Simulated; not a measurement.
Reactions of `FC#[C][GeH2][SiH3]`.

Gas-phase electronic energies from the program, PBE0-D4/def2-TZVP geometries. CCSD(T)/CBS adds triple-zeta CCSD(T) − MP2 to the extrapolated MP2 energy (def2 sets, frozen cores). This one scheme is used for every species. Functionals use def2-TZVPP. Elements past krypton have def2 core potentials. For Ga, Ge, Sn outer-core shells are correlated without core-valence functions, which leaves a few kJ/mol of doubt a bond. Scalar relativity is left out up to krypton. One conformer a species, not always the lowest.

```csv
reaction,HF/CBS(def2) (kcal/mol),PBE-D4 (kcal/mol),B2PLYP (kcal/mol),PBE0-D4 (kcal/mol),CCSD(T)/CBS(def2) (kcal/mol)
`FC#[C][GeH2][SiH3]` + `[OH][GeH2][F]` → `[F][GeH2][O][SiH3]` + `FC#[C][GeH3]`,-26.8,-13.8,-20.3,-15.8,-19.4
`FC#[C][GeH2][SiH3]` + `FCS` → `FCS[SiH3]` + `FC#[C][GeH3]`,-9.9,-6.7,-8.3,-7.3,-8.3
`FC#[C][GeH2][SiH3]` + H₂ → `[SiH3][GeH3]` + `C#CF`,-3.6,0.4,-0.1,-0.1,0.8
`FC#[C][GeH2][SiH3]` → `[GeH2]` + `FC#C[SiH3]`,31.0,40.4,37.1,42.5,40.0
`FC#[C][GeH2][SiH3]` + silanol → `[SiH3][O][GeH2][SiH3]` + `C#CF`,-5.5,-1.3,-2.8,-1.4,-2.3
`FC#[C][GeH2][SiH3]` + `C[O][SnH]([OH])[Cl]` → `C[O][SnH]([Cl])[O][SiH3]` + `FC#[C][GeH3]`,-27.5,-15.4,-21.3,-17.4,-21.3
`FC#[C][GeH2][SiH3]` + `[OH][Ga]([OH])[Cl]` → `[OH][Ga]([Cl])[O][SiH3]` + `FC#[C][GeH3]`,-26.8,-13.7,-20.1,-15.9,-19.2
`FC#[C][GeH2][SiH3]` + `O[SiH2][NH][AlH2]` → `[AlH2][NH][SiH2]O[SiH3]` + `FC#[C][GeH3]`,-28.3,-15.8,-21.9,-17.6,-20.9
`FC#[C][GeH2][SiH3]` + H₂S → `[SiH3][GeH2][SH]` + `C#CF`,-5.0,-6.1,-4.8,-6.0,-4.9
```

Largest T1 diagnostic: 0.013, for `[OH][Ga]([OH])[Cl]`.

Wall times of runs on species here (2 to 13 atoms): PBE-D4/def2-TZVPP single point (21 runs), 0.1 to 6.5 s each on 2 to 4 threads, plus one NVIDIA H100 GPU for one of the runs; PBE0-D4/def2-TZVP vibrational analysis (17 runs), 0.15 s to 9.3 min each on 2 to 4 threads. They ran on various AMD EPYC, Arm Neoverse and Intel Xeon processors (where recorded). Some hosts and some GPUs were shared with other jobs. The program was a development build.
